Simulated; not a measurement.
Program: an electronic-structure code. Geometries: PBE0-D4/def2-TZVP. ΔE: electronic, gas phase. CCSD(T)/CBS is the MP2 limit (def2-TZVPP, def2-QZVPP) plus CCSD(T) − MP2 in def2-TZVPP, frozen cores. This one scheme is used for every species. Functionals use def2-TZVPP. For Ga outer-core shells are correlated without core-valence functions, which leaves a few kJ/mol of doubt a bond. Scalar relativity is left out up to krypton. Each species was taken in one conformer, which may not be the lowest.

`C[CH](C)[Ga]([OH])[SH]` + H₂S → `[OH][Ga]([SH])[SH]` + `CCC`  (ligand exchange at a Ga–C bond)

Question: Is it downhill or uphill in electronic energy at CCSD(T)/CBS, and by how much? (Best estimate.)

Answer: the program gave: Downhill: ΔE = -1.04 eV.

Question: What do these levels give: PBE-D4, B2PLYP, r2SCAN, PBE0, HF/def2-TZVPP, CCSD/def2-TZVPP? (Estimate.)

Answer: Computed: PBE-D4 -1.07, B2PLYP -1.15, r2SCAN -1.16, PBE0 -1.17, HF/def2-TZVPP -1.33, CCSD/def2-TZVPP -1.09 eV.

Largest T1 diagnostic among the species: 0.013.

From PBE to PBE0 (25 % exact exchange), in def2-TZVPP and without D4, ΔE moves by −0.05 eV. The D4 term adds +0.08 eV with B3LYP and +0.05 eV with PBE0; it sums over pairs of atoms, weighted by their polarisabilities, and B3LYP, whose exchange is more repulsive, gets the larger term. In def2-TZVPP, CCSD(T) changes the Hartree–Fock value by +0.27 eV (the triples alone add +0.02 eV) and MP2 changes it by +0.26 eV.

B3LYP here is the variant with VWN-RPA as its local correlation; programs differ in this.

Wall-clock times of runs on species here (3 to 15 atoms): PBE-D4/def2-TZVPP single point (4 runs), 0.2 to 10 s each on 2 threads, plus one NVIDIA H100 GPU for one of the runs; PBE0-D4/def2-TZVP vibrational analysis (3 runs), 2.9 s to 2.8 min each on 2 threads. The processor was AMD EPYC 7R13 (where recorded). Some hosts and some GPUs were shared with other jobs. The program was a development build.
